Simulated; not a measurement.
## Al7P7H20 nanodot (charge 0, multiplicity 1)

Calculation: PBE-D3(BJ)/def2-SVP run with an electronic-structure code.

| Property | Result |
|---|---|
| HOMO | -6.13 eV |
| dipole moment | 7.49 D |
| LUMO | -1.96 eV |
| HOMO–LUMO gap | 4.17 eV |
| vertical ionisation energy (Delta-SCF) | 7.79 eV |
| total energy | -4095.5019 Ha |
| cost | roughly 20 core-minutes |

Bonds (Å): P1–Al2 2.361, P1–Al3 2.415, P1–Al7 2.417, P1–H15 1.431, Al2–P4 2.361, Al2–P11 2.438, Al2–H16 1.596, Al3–P5 2.413, Al3–P12 2.570, Al3–H17 1.597, P4–Al6 2.415, P4–Al9 2.418, P4–H18 1.431, P5–Al6 2.413, P5–Al10 2.460, P5–H19 1.434, Al6–P14 2.570, Al6–H20 1.597, Al7–P8 2.379, Al7–H21 1.666, Al7–H22 1.595, P8–Al9 2.379, P8–Al10 2.444, P8–H23 1.430, Al9–H24 1.666, Al9–H25 1.595, Al10–H26 1.605, Al10–H27 1.605, P11–Al13 2.427, P11–H28 1.432, P11–H29 1.432, P12–Al13 2.390, P12–H30 1.433, P12–H31 1.435, Al13–P14 2.390, Al13–H32 1.597, P14–H33 1.433, P14–H34 1.435. Bond angles (°): Al2–P1–Al3 125.3, Al2–P1–Al7 125.4, Al2–P1–H15 109.7, Al3–P1–Al7 76.9, Al3–P1–H15 108.0, Al7–P1–H15 107.1, P1–Al2–P4 101.9, P1–Al2–P11 103.1, P1–Al2–H16 118.4, P4–Al2–P11 103.1, P4–Al2–H16 118.4, P11–Al2–H16 110.0, P1–Al3–P5 105.6, P1–Al3–P12 96.5, P1–Al3–H17 125.3, P5–Al3–P12 98.5, P5–Al3–H17 126.5, P12–Al3–H17 91.6, Al2–P4–Al6 125.3, Al2–P4–Al9 125.4, Al2–P4–H18 109.7, Al6–P4–Al9 76.9, Al6–P4–H18 108.0, Al9–P4–H18 107.1, Al3–P5–Al6 122.1, Al3–P5–Al10 109.6, Al3–P5–H19 103.1, Al6–P5–Al10 109.5, Al6–P5–H19 103.1, Al10–P5–H19 108.3, P4–Al6–P5 105.6, P4–Al6–P14 96.4, P4–Al6–H20 125.3, P5–Al6–P14 98.6, P5–Al6–H20 126.5, P14–Al6–H20 91.6, P1–Al7–P8 108.9, P1–Al7–H21 88.6, P1–Al7–H22 118.2, P8–Al7–H21 98.7, P8–Al7–H22 119.0, H21–Al7–H22 117.9, Al7–P8–Al9 126.3, Al7–P8–Al10 101.5, Al7–P8–H23 107.2, Al9–P8–Al10 101.5, Al9–P8–H23 107.2, Al10–P8–H23 112.8, P4–Al9–P8 108.9, P4–Al9–H24 88.6, P4–Al9–H25 118.2, P8–Al9–H24 98.8, P8–Al9–H25 119.0, H24–Al9–H25 117.9, P5–Al10–P8 88.1, P5–Al10–H26 109.2, P5–Al10–H27 109.2, P8–Al10–H26 111.1, P8–Al10–H27 111.1, H26–Al10–H27 122.7, Al2–P11–Al13 122.8, Al2–P11–H28 108.9, Al2–P11–H29 108.9, Al13–P11–H28 107.9, Al13–P11–H29 107.8, H28–P11–H29 97.7, Al3–P12–Al13 127.6, Al3–P12–H30 107.9, Al3–P12–H31 111.1, Al13–P12–H30 106.0, Al13–P12–H31 103.3, H30–P12–H31 96.6, P11–Al13–P12 100.3, P11–Al13–P14 100.2, P11–Al13–H32 113.0, P12–Al13–P14 97.1, P12–Al13–H32 121.1, P14–Al13–H32 121.1, Al6–P14–Al13 127.5, Al6–P14–H33 107.8, Al6–P14–H34 111.2, Al13–P14–H33 105.9, Al13–P14–H34 103.3, H33–P14–H34 96.7.
Charge 0, spin multiplicity 1.
